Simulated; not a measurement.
Starting geometry of a relaxation: [GeHF4]−, start shape: pentagonal planar.

```xyz
6

Ge     0.0418     0.0000     0.0000
H      1.4973     0.0000     0.0000
F      0.5690     1.6226     0.0000
F     -1.3385     1.0028     0.0000
F     -1.3385    -1.0028     0.0000
F      0.5690    -1.6226     0.0000
```
Charge -1, spin multiplicity 1.

Question: Does this structure survive relaxation with PBE/def2-TZVPD, restricted as run, and what comes out?

Answer: After 9 energy evaluations the energy has fallen by 64.2 kcal/mol and the intended bonds are there, in a shape that is still pentagonal planar, though distorted. The end point (C2v): saddle of order 3, 599i, 414i, 168i cm⁻¹. The lowest imaginary mode moves mainly H2. The symmetry of the start probably held the run here.
Displaced along the imaginary mode, the structure relaxes by a further 86.6 kcal/mol and now the bonds are those of the previous point, in a shape that is square pyramidal, H at the apex, trans F/F, F/F (now against before: F–Ge 1.82 against 1.81/2.11 Å; sorted bond angles differing by up to 43°). The end point (C4v): first-order saddle, 83i cm⁻¹. The lowest imaginary mode moves mainly F5, F3, F4, F6.
Pushed off the saddle, the structure relaxes by a further 2.93 kcal/mol and now the bonds are those of the previous point, in a shape that is trigonal bipyramidal, trans F/F (now against before: sorted bond angles differing by up to 36°). The end point (C2v): minimum.

Final distances Ge1–H2 1.559 Å, Ge1–F3 1.846 Å, Ge1–F4 1.784 Å, Ge1–F5 1.846 Å, Ge1–F6 1.784 Å; angles at Ge1 90, 90, 90, 90, 90, 90, 114, 123, 123, 179°.

Bonds are judged by distance (1.2 times the sum of covalent radii, 1.32 for bridging hydrogen, 1.5 where pieces are held stiffly; atoms across a flat four-ring of two O, N, S or halogen bridges, and doubly bridged s-block atoms, are not joined).

The first relaxation and Hessian took roughly 3 core-minutes.
